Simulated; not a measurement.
`[F][Ga]1[SiH2][CH]1I`. Charge 0, multiplicity 1. I: def2 effective core potential.

```xyz
8

F     1.9046    2.2029   -1.4242
Ga    0.9408    1.1702   -0.4082
Si   -0.0828   -0.1697    1.1982
C    -0.4561   -0.2551   -0.6533
I    -0.7858   -2.0877   -1.6765
H     0.9325   -1.1812    1.5875
H    -1.1310   -0.0659    2.2505
H    -1.3221    0.3865   -0.8741
```

Task: List the harmonic frequencies (cm⁻¹, unscaled) at PBE0-D4/def2-TZVP. (Estimate.)

Result: the program gave: 70, 98, 132, 138, 271, 340, 356, 556, 585, 678, 698, 778, 838, 930, 1068, 2198, 2235, 3033.

Task: Is this a minimum?

Result: Yes, all 18 modes are real.

Task: Give the ideal-gas thermochemistry at 298.15 K and 1 bar (rigid rotor, harmonic oscillator; point group C1, symmetry number 1).

Result: Zero-point energy 89.7 kJ/mol; H(298) − E = 112.4 kJ/mol; entropy 387.9 J/(mol·K), of which translation 178.1, rotation 127.7, vibration 82.0; G(298) − E = -3.2 kJ/mol. Modes under 100 cm⁻¹ are hindered rotations or soft bends, so the harmonic entropy is rough.

Task: Rotational constants (cm⁻¹)?

Result: 0.09271, 0.01797, 0.01529.

Wall times of runs on this molecule (8 atoms): PBE0-D4/def2-TZVP relaxation, 54 s; PBE0-D4/def2-TZVP vibrational analysis, 3.5 min. They ran on 4 threads (processor not recorded). The program was a development build.
